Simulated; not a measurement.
# Molecular dynamics of Si$_{20}$GeH$_{10}$

The input (input.yaml):

```yaml
accuracy: low
crystal:
  lattice:
    - [7.67918, 0.0, 0.0]
    - [0.0, 7.67918, 0.0]
    - [0.0, 0.0, 19.2555]
  atoms:
    - { symbol: H, position: [0.409392, 0.0, 0.0519332] }
    - { symbol: H, position: [0.090608, 0.0, 0.0519332] }
    - { symbol: H, position: [0.909392, 0.0, 0.0519332] }
    - { symbol: H, position: [0.590608, 0.0, 0.0519332] }
    - { symbol: H, position: [0.409392, 0.5, 0.0519332] }
    - { symbol: H, position: [0.090608, 0.5, 0.0519332] }
    - { symbol: H, position: [0.909392, 0.5, 0.0519332] }
    - { symbol: H, position: [0.590608, 0.5, 0.0519332] }
    - { symbol: Si, position: [0.25, 0.0, 0.0968814] }
    - { symbol: Si, position: [0.75, 0.0, 0.0968814] }
    - { symbol: Si, position: [0.25, 0.5, 0.0968814] }
    - { symbol: Si, position: [0.75, 0.5, 0.0968814] }
    - { symbol: Si, position: [0.25, 0.25, 0.1673807] }
    - { symbol: Si, position: [0.75, 0.25, 0.1673807] }
    - { symbol: Si, position: [0.25, 0.75, 0.1673807] }
    - { symbol: Si, position: [0.75, 0.75, 0.1673807] }
    - { symbol: Si, position: [0.0, 0.25, 0.2378801] }
    - { symbol: Si, position: [0.5, 0.25, 0.2378801] }
    - { symbol: Si, position: [0.0, 0.75, 0.2378801] }
    - { symbol: Si, position: [0.5, 0.75, 0.2378801] }
    - { symbol: Si, position: [0.0, 0.0, 0.3083794] }
    - { symbol: Si, position: [0.5, 0.0, 0.3083794] }
    - { symbol: Si, position: [0.0, 0.5, 0.3083794] }
    - { symbol: Si, position: [0.5, 0.5, 0.3083794] }
    - { symbol: Si, position: [0.25, 0.0969069, 0.3768014] }
    - { symbol: Si, position: [0.75, 0.0969069, 0.3768014] }
    - { symbol: Si, position: [0.25, 0.4030931, 0.3581055] }
    - { symbol: Si, position: [0.75, 0.4030931, 0.3581055] }
    - { symbol: Ge, position: [0.4287239, 0.8592706, 0.5113974] }
    - { symbol: H, position: [0.2656548, 0.8883562, 0.5609417] }
    - { symbol: H, position: [0.591793, 0.8301849, 0.5609417] }
basis:
  ecutwfc: 420.0
kpoints:
  mp_grid: { grid: [1, 1, 1] }
hamiltonian:
  xc: pbe
  pseudopotentials: { kind: paw, paw: { folder: soft_1 } }
scf:
  occupations: { method: fermi_dirac, width: 0.02 }
  lower_state_search: "off"
md:
  timestep: 0.5
  n_steps: 270
  ensemble: nve
  initial_velocities: zero
  seed: 272150
  initial_site_velocities:
    - { site: 28, velocity: [0.0, 0.0, -0.019692] }
    - { site: 29, velocity: [0.0, 0.0, -0.019692] }
    - { site: 30, velocity: [0.0, 0.0, -0.019692] }
  constraints: [{ sites: [0, 1, 2, 3, 4, 5, 6, 7, 8, 9, 10, 11] }]
```

Command:

```bash
$ dft run input.yaml --threads 1 --pin off --max-ram 3072MiB --backend cpu --events-out ev --progress --plain --runs-dir out
```

It starts from an unrelaxed structure (largest force component 1.30 eV/Å).

Output, in part (step lines):

```
md step     0: t =     0.00 fs  T =   610.8 K  F+E_penalty+E_count = -17152.94558017 eV  E_kin = 1.500013 eV  conserved = -17151.44556759 eV  (26 SCF iters)
md step     1: t =     0.50 fs  T =   612.5 K  F+E_penalty+E_count = -17152.94988180 eV  E_kin = 1.504313 eV  conserved = -17151.44556881 eV  (11 SCF iters)
md step     2: t =     1.00 fs  T =   615.0 K  F+E_penalty+E_count = -17152.95605590 eV  E_kin = 1.510484 eV  conserved = -17151.44557144 eV  (11 SCF iters)
md step     3: t =     1.50 fs  T =   618.3 K  F+E_penalty+E_count = -17152.96405658 eV  E_kin = 1.518481 eV  conserved = -17151.44557559 eV  (12 SCF iters)
md step     4: t =     2.00 fs  T =   622.3 K  F+E_penalty+E_count = -17152.97381459 eV  E_kin = 1.528233 eV  conserved = -17151.44558112 eV  (13 SCF iters)
md step     5: t =     2.50 fs  T =   626.9 K  F+E_penalty+E_count = -17152.98523895 eV  E_kin = 1.539651 eV  conserved = -17151.44558792 eV  (3 SCF iters)
md step     6: t =     3.00 fs  T =   632.2 K  F+E_penalty+E_count = -17152.99821865 eV  E_kin = 1.552623 eV  conserved = -17151.44559589 eV  (4 SCF iters)
md step     7: t =     3.50 fs  T =   638.1 K  F+E_penalty+E_count = -17153.01262485 eV  E_kin = 1.567020 eV  conserved = -17151.44560481 eV  (3 SCF iters)
[... lines left out ...]
```

The steps, from the saved trajectory:

```tsv
time (fs)	T (K)	potential energy less start (eV)	conserved less start (meV/atom)
0	611	0.000	0.00
4.5	651	-0.100	0.00
9	722	-0.274	0.00
13.5	784	-0.425	0.00
18	841	-0.564	0.00
22.5	920	-0.760	0.00
27	1009	-0.979	-0.01
31.5	1072	-1.132	-0.01
36	1114	-1.237	0.00
40.5	1161	-1.353	-0.01
45	1204	-1.457	-0.01
49.5	1198	-1.444	-0.01
54	1117	-1.245	-0.01
58.5	988	-0.925	-0.01
63	875	-0.649	0.00
67.5	842	-0.568	0.00
72	901	-0.714	0.00
76.5	1010	-0.981	-0.01
81	1097	-1.194	-0.01
85.5	1133	-1.283	-0.01
90	1130	-1.275	-0.01
94.5	1098	-1.197	-0.01
99	1036	-1.044	-0.01
103.5	946	-0.823	0.00
108	912	-0.739	0.00
112.5	1000	-0.957	-0.01
117	1122	-1.256	-0.01
121.5	1206	-1.462	-0.01
126	1254	-1.580	-0.01
130.5	1221	-1.499	-0.01
135	1113	-1.233	-0.01
```

The run went to its last step. The conserved energy stayed within 0.014 meV per atom of its start (net change -0.0081 meV per atom), so the integration is sound. A run of 0.14 ps of so small a system gives no equilibrium averages. Limits of this set-up: coarse k mesh, thin slab, slab without dipole correction, no dispersion correction for a molecule that may bind weakly, low accuracy level.

Mean squared displacements from the first frame to the last: H 2.07 Å², Si 0.17 Å², Ge 5.32 Å².

Last frame:

```xyz
31
Lattice="7.6792 0.0000 0.0000 0.0000 7.6792 0.0000 0.0000 0.0000 19.2555" Properties=species:S:1:pos:R:3
H 3.144 0.000 1.000
H 0.696 0.000 1.000
H 6.983 0.000 1.000
H 4.535 0.000 1.000
H 3.144 3.840 1.000
H 0.696 3.840 1.000
H 6.983 3.840 1.000
H 4.535 3.840 1.000
Si 1.920 0.000 1.865
Si 5.759 0.000 1.865
Si 1.920 3.840 1.865
Si 5.759 3.840 1.865
Si 2.028 1.962 3.175
Si 5.923 1.924 3.074
Si 1.932 5.695 3.025
Si 5.739 5.707 3.199
Si 0.082 1.903 4.387
Si 4.012 2.038 4.342
Si 0.056 5.560 4.415
Si 3.770 5.730 4.472
Si -0.130 -0.034 5.532
Si 3.404 0.134 5.308
Si 0.153 3.674 5.862
Si 3.693 3.887 5.905
Si 1.805 0.776 6.792
Si 5.358 0.602 6.308
Si 1.970 3.418 7.449
Si 5.686 3.039 6.239
Ge 3.402 6.434 7.548
H 3.407 6.583 9.157
H 5.354 8.871 7.777
```

Run time: 23 min on 1 thread of Arm Neoverse V1, with other jobs on the host, peak memory 0.82 GiB.
